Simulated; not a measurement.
Values are calculated unless marked as measured or tabulated.
Tl, configuration [Hg] 6p0.5 7s0.5 (fractional occupations, a model configuration). Level of theory: scalar-relativistic Kohn-Sham, exchange-only PBE, spin-polarised, spherical densities, point nucleus; open shells are filled with parallel spins first (spin-orbit coupling, left out, can overturn this in heavy ions) (a radial shooting solver on a logarithmic mesh with Libxc functionals).

Normalised radial functions P(r) = r R(r), r in bohr:

```
   r/bohr * 6s down (the largest magnitude, 0.728, reaches the edge; | marks zero)
 0.000883                             |*
 0.001053                             |*
 0.001266                             |*
 0.001509                             |*
   0.0018                             | *
 0.002146                             | *
 0.002559                             | *
 0.003051                             | *
 0.003638                             | *
 0.004339                             |  *
 0.005215                             |  *
 0.006219                             |  *
 0.007415                             |  *
 0.008842                             |  *
  0.01054                             | *
  0.01257                             | *
  0.01499                             |*
  0.01788                             *
  0.02149                            *|
  0.02562                           * |
  0.03056                          *  |
  0.03644                         *   |
  0.04345                         *   |
  0.05181                         *   |
  0.06178                          *  |
  0.07367                            *|
  0.08855                             | *
   0.1056                             |    *
   0.1259                             |     *
   0.1501                             |    *
    0.179                             | *
   0.2135                           * |
   0.2546                       *     |
   0.3035                    *        |
   0.3649                      *      |
   0.4351                            *|
   0.5188                             |     *
   0.6186                             |           *
   0.7377                             |            *
   0.8797                             |        *
    1.049                             *
    1.251                  *          |
    1.503         *                   |
    1.793   *                         |
    2.138  *                          |
    2.549    *                        |
     3.04         *                   |
    3.625               *             |
    4.322                    *        |
    5.154                        *    |
    6.195                           * |
    7.387                            *|
    8.809                             *
     10.5                             *
    12.53                             *
    14.94                             *
    17.81                             *
    21.24                             *
    25.53                             *
    30.44                             *
     36.3                             *
    43.28                             *
```

6s down: eigenvalue -10.001 eV, 5 radial nodes at r = 0.0190, 0.0766, 0.197, 0.446, 1.04 bohr, <r> = 2.46 bohr, 90 % of the charge inside 3.65 bohr.

The calculation behind this took 0.28 s of wall time on one thread (processor not recorded).
